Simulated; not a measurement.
Calculated with an electronic-structure code (gas phase, PBE0-D4/def2-TZVP geometries, no zero-point term in ΔE). CCSD(T)/CBS adds triple-zeta CCSD(T) − MP2 to the extrapolated MP2 energy (def2 sets, frozen cores). This one scheme is used for every species. Functionals use def2-TZVPP. B3LYP here is the variant with VWN-RPA as its local correlation; programs differ in this. For Br outer-core shells are correlated without core-valence functions, which leaves a few kJ/mol of doubt a bond. Scalar relativity is left out up to krypton. One conformer a species, not always the lowest.

`C[SiH2]CF` + HBr → `C[SiH2]CBr` + H–F  (substitution at a C–F bond)

`C[SiH2]CF`:

Cartesian coordinates in Å:
```
C -1.458 0.577 -0.212
Si 0.402 0.644 -0.068
C 1.101 -1.075 0.319
F 0.706 -1.986 -0.661
H -1.866 1.554 -0.481
H -1.913 0.266 0.731
H -1.750 -0.139 -0.983
H 1.012 1.135 -1.332
H 0.829 1.539 1.045
H 0.740 -1.445 1.286
H 2.196 -1.069 0.356
```

HBr:

```xyz
2

Br   -0.633    0.257    0.193
H     0.633   -0.257   -0.193
```

`C[SiH2]CBr`:

```xyz
11

C     0.440   -1.510   -0.173
Si   -0.570    0.014   -0.538
C     0.078    1.505    0.414
Br   -0.012    1.166    2.330
H     0.405   -1.748    0.892
H     0.056   -2.368   -0.729
H     1.485   -1.363   -0.458
H    -1.997   -0.183   -0.174
H    -0.492    0.360   -1.987
H     1.121    1.725    0.190
H    -0.514    2.402    0.233
```

H–F:

```xyz
2

F    -0.046    0.451   -0.075
H     0.046   -0.451    0.075
```

```json
{"level": "BLYP-D4", "ΔE (kJ/mol)": "-42.4", "difference from CCSD(T)/CBS": "18.6"}
{"level": "r2SCAN-D4", "ΔE (kJ/mol)": "-45.7", "difference from CCSD(T)/CBS": "15.3"}
{"level": "B97M-V", "ΔE (kJ/mol)": "-41.5", "difference from CCSD(T)/CBS": "19.5"}
{"level": "B3LYP-D4", "ΔE (kJ/mol)": "-44.7", "difference from CCSD(T)/CBS": "16.3"}
{"level": "r2SCANh-D4", "ΔE (kJ/mol)": "-47.6", "difference from CCSD(T)/CBS": "13.4"}
{"level": "ωB97M-V", "ΔE (kJ/mol)": "-47.2", "difference from CCSD(T)/CBS": "13.8"}
{"level": "PBE", "ΔE (kJ/mol)": "-42.8", "difference from CCSD(T)/CBS": "18.2"}
{"level": "B3LYP", "ΔE (kJ/mol)": "-36.1", "difference from CCSD(T)/CBS": "24.9"}
{"level": "r2SCANh", "ΔE (kJ/mol)": "-46.2", "difference from CCSD(T)/CBS": "14.8"}
{"level": "r2SCAN0", "ΔE (kJ/mol)": "-48.6", "difference from CCSD(T)/CBS": "12.4"}
{"level": "CAM-B3LYP", "ΔE (kJ/mol)": "-33.7", "difference from CCSD(T)/CBS": "27.3"}
{"level": "MP2/def2-SVP", "ΔE (kJ/mol)": "-41.9", "difference from CCSD(T)/CBS": "19.1"}
{"level": "MP2/def2-TZVPP", "ΔE (kJ/mol)": "-69.2", "difference from CCSD(T)/CBS": "-8.2"}
{"level": "CCSD(T)/def2-TZVPP", "ΔE (kJ/mol)": "-56.1", "difference from CCSD(T)/CBS": "4.9"}
{"level": "HF/CBS(def2)", "ΔE (kJ/mol)": "-33.9", "difference from CCSD(T)/CBS": "27.1"}
{"level": "MP2/CBS(def2)", "ΔE (kJ/mol)": "-74.1", "difference from CCSD(T)/CBS": "-13.1"}
{"level": "CCSD(T)/CBS", "ΔE (kJ/mol)": "-61.0", "difference from CCSD(T)/CBS": "0"}
```

Largest T1 diagnostic among the species: 0.011.

From PBE to PBE0 (25 % exact exchange), in def2-TZVPP and without D4, ΔE moves by −4.1 kJ/mol. Leaving LDA and LC-ωPBE aside and taking each functional with its dispersion term where it has one, the values, not all of them listed here, spread over 18.8 kJ/mol, from PBE-QIDH to CAM-B3LYP-D4.

CCSD(T)/CBS has its own doubt, a few kJ/mol and more with outer-core shells, so smaller differences from it don't rank the levels.

Wall-clock times of runs on species here (2 to 11 atoms): BLYP-D4/def2-TZVPP single point (4 runs), 0.15 to 2.8 s each; CAM-B3LYP-D4/def2-TZVPP single point (4 runs), 0.2 to 5 s each; r2SCANh-D4/def2-TZVPP single point (4 runs), 0.45 to 7 s each; CCSD(T)/def2-SVP single point (4 runs), 0.15 to 5 s each; PBE0-D4/def2-TZVP relaxation (4 runs), 0.76 to 26 s each; PBE0-D4/def2-TZVP vibrational analysis (4 runs), 1.2 s to 3.1 min each. They ran on 2 to 4 threads of various AMD EPYC, Arm Neoverse and Intel Xeon processors (where recorded). Some hosts were shared, and the program was a development build.
